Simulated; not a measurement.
Reactions of B2H6Si, SMILES `BB[SiH3]`.

Isolated molecules relaxed with PBE0-D4/def2-TZVP; ΔE leaves out vibrations. CCSD(T)/CBS adds triple-zeta CCSD(T) − MP2 to the extrapolated MP2 energy (def2 sets, frozen cores). This one scheme is used for every species. Functionals use def2-TZVPP. B3LYP here is the variant with VWN-RPA as its local correlation; programs differ in this. Each species was taken in one conformer, which may not be the lowest.

```
                                               reaction  B3LYP-D4 (eV)  ωB97X-V (eV)  r2SCAN-D4 (eV)  CCSD(T)/CBS(def2) (eV)
            `BB[SiH3]` + `CCCCl` → `BBCCCl` + `C[SiH3]`          -0.43         -0.44           -0.42                   -0.44
      `BB[SiH3]` + `C[SiH](O)F` → `BBO[SiH](C)F` + SiH₄          -1.28         -1.27           -1.15                   -1.28
`BB[SiH3]` + `O/C=N/[SiH3]` → `BN=CO` + `[SiH3]B[SiH3]`          -0.39         -0.33           -0.36                   -0.34
                          `BB[SiH3]` + H₂ → `BB` + SiH₄          -0.25         -0.28           -0.15                   -0.24
              `BB[SiH3]` + `FBCF` → `BCBF` + `FB[SiH3]`          -2.47         -2.50           -2.47                   -2.61
  `BB[SiH3]` + `N#CO[SiH3]` → `BOC#N` + `[SiH3]B[SiH3]`          -0.06         -0.08           -0.02                   -0.11
                    `BB[SiH3]` + H₂O → `OB[SiH3]` + BH₃          -1.24         -1.27           -1.14                   -1.24
      `BB[SiH3]` + `C[SiH2]O` → `C[SiH2]OB[SiH3]` + BH₃          -1.24         -1.23           -1.10                   -1.25
    `BB[SiH3]` + `CS[SiH2]S` → `[SiH3]S[SiH2]S` + `BBC`          -1.16         -1.18           -1.17                   -1.21
       `BB[SiH3]` + `[OH][AlH2]` → `BB[O][AlH2]` + SiH₄          -1.32         -1.30           -1.20                   -1.29
```

Largest T1 diagnostic: 0.016, for `BOC#N`.

Wall-clock times of runs on species here (2 to 14 atoms): PBE0-D4/def2-TZVPP single point (27 runs), 0.05 to 4.4 s each; r2SCAN-D4/def2-TZVPP single point (27 runs), 0.2 to 7.5 s each; PBE0-D4/def2-TZVP relaxation (27 runs), 0.15 to 60 s each; PBE0-D4/def2-TZVP vibrational analysis (25 runs), 0.15 s to 3.7 min each. They ran on 2 to 4 threads of various AMD EPYC, Arm Neoverse and Intel Xeon processors (where recorded). Some hosts were shared, so the times are rough. The program was a development build.
